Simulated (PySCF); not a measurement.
Species: Pt(CS)(CO)3, C4O3PtS (singlet state).
Geometry (PBE0-D3(BJ)/def2-SVP, Å), atoms numbered from 1 in this order:
```
atom  x, y, z in Å
Pt1    0.004   -0.009    0.004
C2    -0.007   -0.005    1.931
S3    -0.002   -0.007    3.475
C4     1.863   -0.013   -0.694
O5     2.947   -0.009   -1.041
C6    -0.894    1.597   -0.749
O7    -1.407    2.537   -1.136
C8    -0.920   -1.612   -0.725
O9    -1.452   -2.549   -1.090
```

The calculation used PBE0-D3(BJ)/def2-SVP geometry optimisation, gas phase, def2 core potentials past Kr in PySCF 2.14.0.

Which atoms are bound to Pt1, and at what distances?

4 atoms: C2 1.927 Å, C4 1.986 Å, C6 1.988 Å, C8 1.988 Å. The nearest atom not counted as bound is O5, at 3.12 Å (others tie with it).

List the angles at Pt1.

```csv
angle,degrees,distance of the outer atoms (Å)
C2–Pt1–C6,112.0,3.25
C2–Pt1–C8,111.4,3.24
C2–Pt1–C4,110.9,3.22
C4–Pt1–C8,107.7,3.21
C6–Pt1–C8,107.6,3.21
C4–Pt1–C6,107.0,3.19
```

What is the shape at Pt1?

Tetrahedral: angles from 107.0° to 112.0°; τ4 = (360° − α − β)/141° = 0.97 with α and β the two widest (0 for a square, 1 for a tetrahedron). The Pt–C distances aren't all alike: 1.927 to 1.988 Å.

What are the other bond lengths?

C2–S3 1.544 Å; C4–O5, C6–O7, C8–O9 1.138 Å.

Give some angles away from the centre.

Pt1–C2–S3 179.4°, Pt1–C4–O5 177.1°.

Charge 0, singlet. Not checked by PBE0-D3(BJ)/def2-SVP frequencies.

The PBE0-D3(BJ)/def2-SVP geometry optimisation behind this (9 atoms in its input) took 88 s (wall time) on one thread of Intel Xeon 6975P-C, with a peak memory of 0.57 GiB. The host was shared, so the time is rough.
